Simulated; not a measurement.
Cost and result up the ladder for C6H10CoO6 (relaxed from a model of cis-Co(H2O)2(malonaldehydate)2, whose bonding it doesn't keep) (23 atoms). Total charge 0; quartet. Geometry: PBE-D4/def2-SVP.

```xyz
23

C    -2.144   -1.328    0.603
C    -2.558   -1.667   -0.689
C    -2.058   -1.035   -1.861
C     2.598    0.528    1.244
C     3.248   -0.404    0.415
C     2.659   -1.041   -0.701
Co    0.156    0.287   -0.304
O    -0.958    2.209    1.685
O    -0.380    2.215   -0.872
O    -1.207   -0.512    0.933
O    -1.143   -0.172   -1.925
O     1.390    0.936    1.129
O     1.475   -0.903   -1.152
H    -0.006    2.011    1.865
H    -1.344    1.304    1.743
H    -0.749    2.450    0.046
H    -1.149    2.086   -1.462
H    -2.689   -1.801    1.455
H    -3.371   -2.398   -0.798
H    -2.556   -1.319   -2.826
H     3.186    0.962    2.088
H     4.294   -0.652    0.648
H     3.307   -1.757   -1.263
```

The program on 2 threads of AMD EPYC 7R13 on a shared host and a share (18 GiB) of an NVIDIA H100 80GB HBM3. Times are rough, and most runs start from the orbitals of an earlier one. r2SCAN0-D4/def2-TZVP serves as the yardstick here, not as an exact answer. Differences are given only for rows in sets of like size (and for xTB, whose basis is part of the method), since another set adds its own error. Binding counts from free atoms at the same level (C triplet, Co quartet, O triplet, H doublet; other spins of the atoms weren't run), without zero-point energy or a counterpoise term.

Correlated methods freeze 17 core orbitals; core or outer-core shells of Co are correlated, in sets that lack core-valence functions. Single mean-field runs in def2-TZVP are fitted with def2-universal-jkfit. In the quartet geometry the species has come apart into loosely held pieces. No other spin state of charge 0 was run.

Correlated methods converge slowly with the basis.

```csv
level,functions,wall time,binding energy per atom (eV),difference from r2SCAN0-D4/def2-TZVP (eV)
PBE-D4/def2-SVP,249,3.5 s,4.70,–
PBE0-D4/def2-TZVP,477,6 s,4.44,0.10
MP2/def2-TZVP,477,7 s,4.39,0.05
PBE-D4/def2-TZVP (with forces),477,7.5 s,4.59,0.25
PBE0-D4/def2-SVP,249,8.1 s,4.53,–
r2SCAN0-D4/def2-TZVP,477,9.5 s,4.34,0.00
r2SCAN-D4/def2-TZVP,477,11 s,4.46,0.12
```
